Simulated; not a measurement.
Saddle point of CH7AlO3, singlet (CH₅AlO₂ ([CH3][Al]([OH])[OH]) + H₂O → AlH₃O₃ ([OH][Al]([OH])[OH]) + CH₄; bonds formed: C2–H5; dative contacts that become bonds: Al1–O6; bonds broken: Al1–C2, H5–O6), PBE0-D4/def2-TZVP structure:

```xyz
12
angstrom
Al -0.4600 -0.4070 0.1713
C 1.0198 0.6844 -0.8505
O -1.5909 -0.9019 -0.9975
O 0.1353 -1.4389 1.3942
H 0.2085 1.2525 0.2372
O -0.7272 1.2196 0.9987
H 0.6247 0.6770 -1.8692
H 1.5395 1.6423 -0.7315
H 1.8087 -0.0694 -0.7568
H -2.2719 -1.5500 -0.8347
H 0.1936 -2.3872 1.3119
H -0.4800 1.2786 1.9269
```

Energies are electronic, without zero-point energy. Barriers and step energies count from the start structure reached by relaxing down the imaginary mode; all methods use the PBE0-D4 structures, on which another method's saddle can fall below an end. Basis: def2-TZVPP, with def2-QZVPP for the basis limit; cores frozen in the correlated methods. B3LYP uses VWN-RPA correlation. Extrapolation: Hartree–Fock as exp(−7.88 √X), correlation as X^−2.97.

| method | barrier (eV) | step energy (eV) |
| --- | --- | --- |
| SPW92 | 0.516 | -0.355 |
| PBE-D4 | 0.664 | -0.563 |
| BLYP-D4 | 0.759 | -0.708 |
| r2SCAN-D4 | 0.716 | -0.600 |
| B97M-V | 0.887 | -0.623 |
| PBE0-D4 | 0.787 | -0.539 |
| B3LYP-D4 | 0.850 | -0.672 |
| r2SCAN0-D4 | 0.815 | -0.572 |
| BHLYP-D4 | 1.004 | -0.654 |
| CAM-B3LYP-D4 | 0.876 | -0.629 |
| wB97X-V | ? | -0.594 |
| wB97M-V | 0.894 | -0.569 |
| B2PLYP | 0.881 | -0.666 |
| PBE-QIDH | ? | -0.553 |
| RPA on PBE | 0.912 | -0.618 |
| HF | ? | -0.774 |
| MP2 | 0.858 | -0.625 |
| CCSD | 0.996 | -0.622 |
| CCSD(T) | 0.928 | -0.600 |

Problem. Fill in the withheld barriers. (Judge from chemistry; the value comes from the calculation.)

Solution. By the calculation: PBE-QIDH 0.870; HF 1.318; wB97X-V 0.887 eV. Each is the energy of the saddle less that of the start structure, by the same method.

For comparison, the barrier by CCSD(T) at an estimated basis limit (MP2 extrapolated from triple and quadruple zeta, plus CCSD(T) − MP2 in triple zeta) is 0.922 eV.

The T1 diagnostic stays at or below 0.012.

The step is the kind of ligand exchange by which a precursor binds to a hydroxyl group, or is hydrolysed, in atomic layer deposition of oxides.

Labels in which every atom is bracketed show which atoms are joined, not bond orders.

For scale, one of the runs: CCSD(T)/def2-TZVPP, 264 basis functions, launched by `dft run in.yaml --threads 8 --pin off --events-out ev --progress --plain --max-ram 19148MiB`. The run took 33 s on 8 CPU threads of an AMD EPYC 9R45 (shared host), with 6.7 GiB of host memory at its peak.
